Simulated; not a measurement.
Reactions of CH₄FInO₂ (`C[O][In]([OH])[F]`).

Program: an electronic-structure code. Geometries: PBE0-D4/def2-TZVP. ΔE: electronic, gas phase. CCSD(T)/CBS is the MP2 limit (def2-TZVPP, def2-QZVPP) plus CCSD(T) − MP2 in def2-TZVPP, frozen cores. This one scheme is used for every species. Functionals use def2-TZVPP. B3LYP here is the variant with VWN-RPA as its local correlation; programs differ in this. Open shells (•) are unrestricted, without spin–orbit coupling. def2 core potentials past Kr. For Br, Ge, In, Zr outer-core shells are correlated without core-valence functions, which leaves a few kJ/mol of doubt a bond. Scalar relativity is left out up to krypton. Each species was taken in one conformer, which may not be the lowest.

```tsv
reaction	PBE0-D4 (eV)	B3LYP-D4 (eV)	ωB97M-V (eV)
`C[O][In]([OH])[F]` + `[F][Zr]([F])([F])[Br]` → `C[O][In]([F])[Br]` + `[OH][Zr]([F])([F])[F]`	-0.89	-0.90	-0.92
`C[O][In]([OH])[F]` + NH₃ → `C[O][In]([NH2])[F]` + H₂O	0.07	0.11	0.09
`C[O][In]([OH])[F]` + `[SH][In]([Br])[Br]` → `C[O][In]([OH])[SH]` + `[F][In]([Br])[Br]`	0.03	0.03	0.02
`C[O][In]([OH])[F]` + `C[CH2][Ge][F]` → `[OH][In]([F])[F]` + `C[CH2][Ge][O]C`	-0.11	-0.09	-0.08
`C[O][In]([OH])[F]` + `CC(=N)Cl` → `C/N=C(/C)Cl` + `[OH][In]([OH])[F]`	-0.49	-0.45	-0.45
`C[O][In]([OH])[F]` + `[NH2][Ge][SH]` → `[OH][In]([F])[SH]` + `C[O][Ge][NH2]`	-0.68	-0.68	-0.73
`C[O][In]([OH])[F]` → `[OH][In][F]`• + `C[O]`•	2.75	2.66	2.96
`C[O][In]([OH])[F]` + HBr → `C[O][In]([OH])[Br]` + H–F	-0.92	-0.82	-0.84
`C[O][In]([OH])[F]` + `CC(C)O[Si]N` → `C[O][In]([OH])[O]C(C)C` + `N[Si]F`	-0.09	-0.09	-0.12
`C[O][In]([OH])[F]` + H₂S → `[OH][In]([F])[SH]` + CH₃OH	-0.91	-0.82	-0.85
```

(1) Give the CCSD(T)/CBS values in the same order. (An estimate is asked.)

Largest T1 diagnostic: 0.021, for `[OH][In][F]`•.

## Answers

(1) The program gave: -0.87, 0.06, 0.02, -0.09, -0.48, -0.67, 3.24, -0.92, -0.19, -0.80 eV.

Wall-clock times of runs on species here (2 to 19 atoms): PBE0-D4/def2-TZVPP single point (29 runs), 0.15 to 23 s each on 2 to 4 threads, plus one NVIDIA H100 GPU for 2 of the runs; PBE0-D4/def2-TZVP vibrational analysis (25 runs), 0.8 s to 6.3 min each on 2 to 4 threads, plus one NVIDIA H100 GPU for 2 of the runs. They ran on various AMD EPYC and Arm Neoverse processors (where recorded). Some hosts and some GPUs were shared with other jobs. The program was a development build.
